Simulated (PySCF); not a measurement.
[Co(NCS)4]2- holds Co(II), d7, at total charge -2. The structure is a PBE0-D3(BJ)/def2-SVP, IEF-PCM water geometry optimised for multiplicity 4; coordination tetrahedral, point group C1, metal–donor distances 1.97 Å.

```
13

Co    0.0000    0.0000    0.0000
N     1.1365    1.1333    1.1340
C     1.8120    1.8130    1.8230
S     2.7395    2.7460    2.7685
N     1.1335   -1.1332   -1.1375
C     1.8137   -1.8120   -1.8227
S     2.7480   -2.7424   -2.7635
N    -1.1372   -1.1349    1.1328
C    -1.8379   -1.7939    1.8167
S    -2.8001   -2.6996    2.7541
N    -1.1355    1.1302   -1.1375
C    -1.8153    1.8281   -1.8035
S    -2.7488    2.7835   -2.7196
```

Method (PySCF 2.14, density fitting): CASSCF(7,5) with orbitals averaged over all microstates of the shell, strongly contracted NEVPT2 on the averaged canonical orbitals; basis x2c-TZVPall on the metal, x2c-SVPall elsewhere; spin-free X2C; IEF-PCM water; spin-orbit coupling by state interaction with the mean-field operator over all roots.

(1) Which term lies lowest, and with what spin?

(2) Where do the spin-allowed transitions within the shell lie?

(3) Which is the lowest state of another spin?

(4) Give the fitted ligand-field and repulsion parameters.

(5) What are the magnetic parameters?

NEVPT2 lifts 4T2-like from 4147 to 5082 cm⁻¹; on the d shell alone such lifts tend to overshoot. Gaps between spin states lean to high spin in this active space.

The job took 37 s on one thread of Arm Neoverse V2 (shared host), with 232 basis functions and a peak of 1.1 GiB, launched as `OMP_NUM_THREADS=1 python lf_run.py task.json out`.

Results:

(1) 4A2-like (S = 3/2, orbital degeneracy 1), with 4.0 electrons in the lower (e-type) set and 3.0 in the upper (t2-type) set, by NEVPT2.

(2) By NEVPT2, the lowest six: 4T2-like at 5077 cm⁻¹; 4T2-like at 5082 cm⁻¹; 4T2-like at 5108 cm⁻¹; 4T1-like at 8736 cm⁻¹ (1145 nm); 4T1-like at 8772 cm⁻¹ (1140 nm); 4T1-like at 8806 cm⁻¹ (1136 nm). The strongest, at 8736 cm⁻¹, has f = 6.9e-05.

(3) 2E-like at 18757 cm⁻¹ by NEVPT2; CASSCF alone puts it at 20196 cm⁻¹ above the same ground state.

(4) At CASSCF level (the NEVPT2 levels don't fit a ligand-field model well): orbital energies 0, 8, 4138, 4143, 4174 cm⁻¹; 10Dq = 4147 cm⁻¹ (difference of the means of the two sets); B = 1166 cm⁻¹; C = 4370 cm⁻¹; B over its free-ion value at the same level 0.932; rms of the fit 127 cm⁻¹; ζ = 507 cm⁻¹ (free ion 526).

(5) The ground multiplet follows a spin Hamiltonian with S = 3/2, g = 2.238, 2.239, 2.240, D = -0.13 cm⁻¹, E/|D| = 0.31 (spin-orbit part alone); the lowest levels hold 98 % of the spin-free ground state. μeff is 4.43 μB at 300 K and 4.34 μB at 10 K; the spin-only value is 3.88 μB.
